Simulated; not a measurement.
CH8B2OSi at its PBE0-D4/def2-TZVP geometry, where that method's forces vanish. Charge 0, multiplicity 1. The bonds changed during the relaxation, so this is another structure than the one it started from.

```xyz
13

B     0.5864   -0.9836    1.2017
B    -0.8564   -1.4440    0.8283
O    -2.0066   -1.7923    0.3370
Si    0.6640    0.0486   -0.5871
C     0.0362    1.8103   -0.4262
H     1.3643   -1.8998    1.0944
H     0.7515   -0.1620    2.0619
H    -2.1891   -1.5565   -0.5812
H    -0.1401   -0.6020   -1.6864
H     2.0670    0.0523   -1.0894
H     0.1044    2.3489   -1.3740
H     0.6252    2.3499    0.3192
H    -1.0067    1.8303   -0.0982
```

(1) What forces (eV/Å) does PBE-D4/def2-TZVPP give on these atoms in the Gaussian-basis code of the program? (Estimate.)

## Answers

(1) The calculation gave: 
```
B1  -0.047 -0.007 -0.010
B2   0.472  0.154  0.197
O3  -0.455 -0.273  0.177
Si4 -0.027 -0.080  0.091
C5   0.012 -0.033 -0.005
H6   0.090 -0.082  0.018
H7   0.043  0.070  0.091
H8  -0.096  0.102 -0.417
H9  -0.070 -0.066 -0.102
H10  0.153 -0.003 -0.064
H11  0.010  0.106 -0.178
H12  0.108  0.104  0.140
H13 -0.193  0.008  0.062
```

Wall times of runs on this molecule (13 atoms): PBE-D4/def2-TZVPP single point, 3.1 s; PBE0-D4/def2-TZVPP single point, 3.5 s; PBE0-D4/def2-TZVP relaxation, 32 s. They ran on 4 threads of Intel Xeon Platinum 8259CL. The hosts were shared, so the times are rough. The program was a development build.
